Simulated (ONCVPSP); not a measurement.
## Building the ONCV potential for thorium (BLYP, scalar-relativistic).

Th (Z = 90), optimised norm-conserving Vanderbilt (ONCV), made with ONCVPSP 4.0.1 (BLYP, scalar-relativistic). Core [Xe] 4f14 5d10, reference 6s2 6p6 6d2 7s1.75 7p0.25. Waves: 6s+7s: rc 2.95 bohr, ncon 4, nbas 7, qcut 3.2 1/bohr, 2 projectors; 6p+7p: rc 3.50 bohr, ncon 3, nbas 6, qcut 5 1/bohr, 2 projectors; 6d: rc 2.95 bohr, ncon 4, nbas 8, qcut 4.3 1/bohr, local; f scattering state at 0.02 Ha: rc 3.40 bohr, ncon 4, nbas 7, qcut 3.6 1/bohr, 2 projectors, debl 0.4 Ha. Local part: the d channel. Core correction: Teter function, fcfact 4.5, rcfact 1.15.

In the f channel the program set the typed energies aside and used -0.144, 0.256 Ha.

All-electron outer shells of the reference configuration (BLYP, scalar-relativistic, ld1.x):

```tsv
shell	level (eV)	outermost node (bohr)	outermost maximum (bohr)
5d	-90.94	0.44	0.83
6s	-46.07	0.81	1.40
6p	-23.45	0.92	1.67
7s	-4.47	1.82	3.49
6d	-3.16	1.13	2.43
7p	-1.30	2.27	4.95
```

Results:

* Cutoffs needed: 4.7 Ha and 12 Ha (the cutoffs (Ha) at which the residual kinetic energy of the hardest occupied pseudo-wave falls to 1 and 0.1 mHa per electron) The cutoffs count occupied waves only; projector 1 of the f channel, the hardest unoccupied one, needs 17 Ha at the loose tolerance.
* Ghost test: no bound ghost flagged but for a GHOST(-) flag that falls on a real empty level of the atom; no localised positive-energy state flagged
* Largest excitation error: +642 meV (all-electron minus pseudo) for 5f1 6s2 6p6 6d1 7s2 7p0, out of 4 test configurations
* rms error of d²Exc/dni dnj: 4.69 mHa without and 1.06 mHa with the model core

Generation and tests took about 9.8 s on one core of a shared server CPU.
